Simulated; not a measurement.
Fractional charge and spin in the 7s shell of fermium: the spin-up occupation runs from 0 to 1 and the spin-down occupation from 0 to 1; the fullest corner is Fm, [Rn] 5f(up 6, down 6) 7s(up 1, down 1). All-electron calculation, scalar-relativistic Kohn-Sham, LDA (Slater exchange, Perdew-Wang correlation), spin-polarised, spherical densities, finite nucleus; Fermi nuclear charge, rms radius of each element as measured or else 0.836 A^(1/3) + 0.57 fm. Program: a radial shooting solver on a logarithmic mesh with Libxc functionals. Energy (eV) above the fullest corner. The planes named below are the two flat planes that join the four corners, with an edge along up + down = one added electron.

| down \ up | 0 | 0.25 | 0.5 | 0.75 | 1 |
|---|---|---|---|---|---|
| 0 | 19.849 | 16.054 | 12.609 | 9.527 | 6.810 |
| 0.25 | 16.054 | 12.664 | 9.626 | 6.944 | 4.618 |
| 0.5 | 12.609 | 9.626 | 6.988 | 4.699 | 2.755 |
| 0.75 | 9.527 | 6.944 | 4.699 | 2.791 | 1.217 |
| 1 | 6.810 | 4.618 | 2.755 | 1.217 | 0.000 |

Corners above the fullest one (they belong to Fm+ and the next ion): (up 1, down 0) 6.810 eV, (up 0, down 1) 6.810 eV, (up 0, down 0) 19.849 eV. With half an added electron in each spin the energy lies 0.179 eV from the planes, and with half an added electron in spin up alone -0.720 eV. The planes are only a guide here: the flat-plane condition holds for ground states with one frontier orbital, while other shells are open and held unpolarised.

Time and hardware: 15 timed runs behind this needed 0.37 to 0.39 s of wall time each (median 0.38 s), on one thread (processor not recorded).
